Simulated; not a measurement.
Computed with an electronic-structure code on PBE0-D4/def2-TZVP structures; ΔE is electronic, products minus reactants. CCSD(T)/CBS adds triple-zeta CCSD(T) − MP2 to the extrapolated MP2 energy (def2 sets, frozen cores). Functionals use def2-TZVPP. Each species was taken in one conformer, which may not be the lowest.

Consider the cleavage of the B–Si bond: `B[SiH](C)B[SiH3]` + `C=CCN[SiH3]` → `BN([SiH3])CC=C` + `C[SiH2]B[SiH3]`.

```json
{"species": "`B[SiH](C)B[SiH3]`", "PBE energy (Eh)": "-672.31237"}
{"species": "`C=CCN[SiH3]`", "PBE energy (Eh)": "-463.64682"}
{"species": "`BN([SiH3])CC=C`", "PBE energy (Eh)": "-489.08448"}
{"species": "`C[SiH2]B[SiH3]`", "PBE energy (Eh)": "-646.93171"}
```

(1) Work out ΔE.

Largest T1 diagnostic among the species: 0.015.

## Answers

(1) ΔE = (-489.08448) + (-646.93171) − (-672.31237) − (-463.64682) = -0.05700 Eh = -35.8 kcal/mol. CCSD(T)/CBS gives -39.2 kcal/mol.

From PBE to PBE0 (25 % exact exchange), in def2-TZVPP and without D4, ΔE moves by −1.0 kcal/mol. In def2-TZVPP, CCSD(T) changes the Hartree–Fock value by −1.0 kcal/mol (the triples alone add −0.3 kcal/mol) and MP2 changes it by −2.9 kcal/mol. The D4 term adds −1.1 kcal/mol with B3LYP and −0.6 kcal/mol with PBE0; it sums over pairs of atoms, weighted by their polarisabilities, and B3LYP, whose exchange is more repulsive, gets the larger term.

B3LYP here is the variant with VWN-RPA as its local correlation; programs differ in this.

Wall-clock times of runs on species here (13 to 16 atoms): PBE0-D4/def2-TZVPP single point (4 runs), 2 to 4.9 s each; PBE0-D4/def2-TZVP relaxation (4 runs), 28 s to 2.1 min each; PBE0-D4/def2-TZVP vibrational analysis (2 runs), 2.8 to 4.2 min each; CCSD(T)/def2-TZVPP single point (4 runs), 3.1 to 8.3 min each. They ran on 4 threads of various AMD EPYC, Arm Neoverse and Intel Xeon processors (where recorded). Some hosts were shared, and the program was a development build.
